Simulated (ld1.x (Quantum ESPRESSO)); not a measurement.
Plane-wave convergence, TM semilocal potential for Pu (Z = 94)

```
Element                 : plutonium (Pu)
Generator               : ld1.x (Quantum ESPRESSO) 7.5
Type                    : norm-conserving Troullier–Martins (semilocal form)
Functional              : PBE
Relativity              : scalar-relativistic
Frozen core             : [Xe] 4f14 5d10
Valence charge          : 16
Reference configuration : 5f6 6s2 6p6 6d0 7s0 7p0 (charge +2)
Partial waves           : 6s (bound): rc 2.15 bohr; 6d (bound, empty): rc 2.14 bohr; 5f (bound): rc 1.40 bohr; 6p (bound): rc 1.95 bohr
Local potential         : the p channel
Core correction         : none
```

The pseudo-atom Hamiltonian at the reference potential is diagonalised in spherical Bessel functions j_l(qr) that vanish at 20 bohr, with q² up to the cutoff. All-electron valence levels (Ry): 6s -4.5873, 7s -1.0728, 6d -0.9661, 5f -1.1182, 6p -2.6267, 7p -0.7138.

Task: How do the lowest levels (Ry) of each channel move with the cutoff, and are there ghosts?

Result:

| cutoff (Ry) | s #1 | s #2 | s #3 | d #1 | f #1 | p #1 | p #2 | Σ f·Δε (mRy) |
| --- | --- | --- | --- | --- | --- | --- | --- | --- |
| 8 | -4.4548 | -1.1626 | -0.4765 | -0.9591 | -0.3315 | -2.5452 | -0.7038 | 5474.1 |
| 12 | -4.5344 | -1.1644 | -0.4776 | -0.9653 | -0.3425 | -2.5528 | -0.7055 | 5202.8 |
| 18 | -4.5786 | -1.1745 | -0.4802 | -0.9657 | -0.3611 | -2.5993 | -0.7115 | 4724.3 |
| 30 | -4.5824 | -1.1785 | -0.4820 | -0.9660 | -0.4362 | -2.6237 | -0.7165 | 4119.6 |
| 40 | -4.5869 | -1.1789 | -0.4821 | -0.9661 | -0.5585 | -2.6245 | -0.7165 | 3371.6 |
| 50 | -4.5871 | -1.1793 | -0.4822 | -0.9661 | -0.7376 | -2.6262 | -0.7167 | 2286.6 |
| 60 | -4.5872 | -1.1793 | -0.4822 | -0.9661 | -0.8792 | -2.6265 | -0.7168 | 1434.3 |
| 80 | -4.5873 | -1.1794 | -0.4822 | -0.9661 | -1.0590 | -2.6266 | -0.7168 | 355.2 |
| 110 | -4.5873 | -1.1794 | -0.4822 | -0.9661 | -1.1148 | -2.6267 | -0.7168 | 20.3 |
| 140 | -4.5873 | -1.1794 | -0.4822 | -0.9661 | -1.1181 | -2.6267 | -0.7168 | 0.6 |
| 180 | -4.5873 | -1.1794 | -0.4822 | -0.9661 | -1.1181 | -2.6267 | -0.7168 | 0.2 |
| 400 | -4.5873 | -1.1794 | -0.4822 | -0.9661 | -1.1182 | -2.6267 | -0.7168 | 0.0 |

Result: no extra level below or beside the all-electron valence levels (s, d, f, p tested); the semilocal form is local in each channel, so this says nothing of the separable form that plane-wave codes build from it; 10 mRy is reached at 120 Ry and 1 mRy at 140 Ry.

Its largest configuration-test error is +3104 meV.

Run time: the calculation behind this took 2.6 s of wall time on one thread (processor not recorded).
